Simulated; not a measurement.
CH8AlBOSi. Charge 0, multiplicity 1. The bonds changed during the relaxation, so this is another structure than the one it started from.

Z-matrix (Å, degrees):
```
Al
C 1 2.083
O 1 1.957 2 81.3
Si 1 2.723 2 41.9 3 -1.6
H 1 1.588 2 119.1 3 104.2
H 1 1.586 2 112.5 3 -105.4
B 2 1.509 1 99.1 3 -115.2
H 2 1.090 1 108.1 3 120.5
H 3 0.959 1 133.0 2 151.4
H 4 1.482 1 124.6 2 100.3
H 4 1.484 1 122.9 2 -100.2
H 7 1.199 2 121.9 1 -104.3
H 7 1.204 2 120.1 1 73.1
```

(1) List the harmonic frequencies (cm⁻¹, unscaled) at PBE0-D4/def2-TZVP. (An estimate is asked.)

(2) Is this a minimum?

(3) Give the ideal-gas thermochemistry at 298.15 K and 1 bar (rigid rotor, harmonic oscillator; point group C1, symmetry number 1).

(4) Rotational constants (cm⁻¹)?

## Answers

(1) The calculation gave: 69, 152, 181, 238, 345, 373, 388, 432, 482, 546, 595, 617, 683, 714, 740, 770, 847, 885, 925, 956, 977, 1002, 1080, 1175, 1287, 1912, 1916, 2238, 2246, 2540, 2616, 3134, 3897.

(2) Yes, all 33 modes are real.

(3) Zero-point energy 221.1 kJ/mol; H(298) − E = 245.0 kJ/mol; entropy 359.6 J/(mol·K), of which translation 166.5, rotation 112.5, vibration 80.5; G(298) − E = 137.8 kJ/mol. Modes under 100 cm⁻¹ are hindered rotations or soft bends, so the harmonic entropy is rough.

(4) 0.1239, 0.1144, 0.07003.

Wall-clock times of runs on this molecule (13 atoms): PBE0-D4/def2-TZVP relaxation, 38 s; PBE0-D4/def2-TZVP vibrational analysis, 3.8 min. They ran on 4 threads of Arm Neoverse V2 (where recorded). Some hosts were shared, so the times are rough. The program was a development build.
